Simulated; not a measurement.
`COB(O)S` at its PBE0-D4/def2-TZVP geometry, where that method's forces vanish. The species carries charge 0 and has multiplicity 1.

```xyz
10

C    -0.5650    0.9988    1.1180
O     0.2945   -0.0782    0.8086
B     0.3918   -0.5882   -0.4462
O     1.2382   -1.6271   -0.6809
S    -0.5932    0.0963   -1.8235
H    -1.6083    0.7402    0.9148
H    -0.3011    1.8906    0.5421
H    -0.4541    1.2168    2.1797
H     1.6964   -1.8939    0.1218
H    -0.0992   -0.7553   -2.7346
```

Problem. What forces (eV/Å) does ωB97M-V/def2-TZVPP give on these atoms? (An estimate is asked.)

Solution. The program gave:
```
C1  -0.199  0.253  0.081
O2   0.140 -0.133  0.083
B3  -0.054  0.045 -0.054
O4   0.126 -0.137  0.019
S5  -0.012 -0.023 -0.119
H6   0.089  0.019  0.014
H7  -0.021 -0.077  0.046
H8  -0.015 -0.014 -0.096
H9  -0.020  0.009 -0.045
H10 -0.033  0.059  0.070
```

Wall time of a run on this molecule: PBE0-D4/def2-TZVP relaxation, 52 s. It ran on one NVIDIA H100 GPU, with 2 threads of AMD EPYC 7R13. Shared host and GPU; development build.
